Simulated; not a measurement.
C₄HCoO₄⁺, that is CoH(CO)4 with one electron fewer. The state is a doublet with charge 1. Geometry r2SCAN-D4/def2-SVP, that of the neutral singlet; atoms count from 1.

```csv
atom,x (Å),y (Å),z (Å)
Co1,-0.001,0.059,0.032
H2,-0.023,1.357,0.730
C3,0.026,-1.514,-0.814
O4,0.043,-2.523,-1.356
C5,-1.446,0.775,-0.713
O6,-2.369,1.291,-1.157
C7,-0.147,-0.504,1.710
O8,-0.241,-0.807,2.812
C9,1.576,0.700,-0.475
O10,2.582,1.167,-0.769
```

**Question.** Estimate the Mulliken populations from the PBE0/def2-TZVP orbitals of the program.

**Answer.** 
| atom | charge (e) | spin (α − β) | d electrons |
| --- | --- | --- | --- |
| Co1 | 0.26 | 0.98 | 7.63 |
| H2 | 0.17 | -0.05 | – |
| C3 | 0.10 | -0.02 | – |
| O4 | 0.06 | 0.01 | – |
| C5 | 0.07 | -0.03 | – |
| O6 | 0.07 | 0.05 | – |
| C7 | 0.07 | -0.04 | – |
| O8 | 0.07 | 0.05 | – |
| C9 | 0.10 | 0.05 | – |
| O10 | 0.04 | -0.01 | – |
Mulliken values depend strongly on the basis.

**Question.** Where does the spin sit?

**Answer.** Summed by element: Co 0.98, H -0.05, C -0.04, O 0.11, of 1 unpaired in all. Largest on single atoms: Co1 0.98, O8 0.05, O6 0.05.

**Question.** And the Mayer bond orders between heavy atoms (over 0.3)?

**Answer.** Co1–C3 0.75 (1.79 Å); Co1–C5 0.76 (1.78 Å); Co1–C7 0.76 (1.78 Å); Co1–C9 0.86 (1.78 Å); C3–O4 2.46 (1.15 Å); C5–O6 2.45 (1.15 Å); C7–O8 2.45 (1.15 Å); C9–O10 2.44 (1.15 Å).
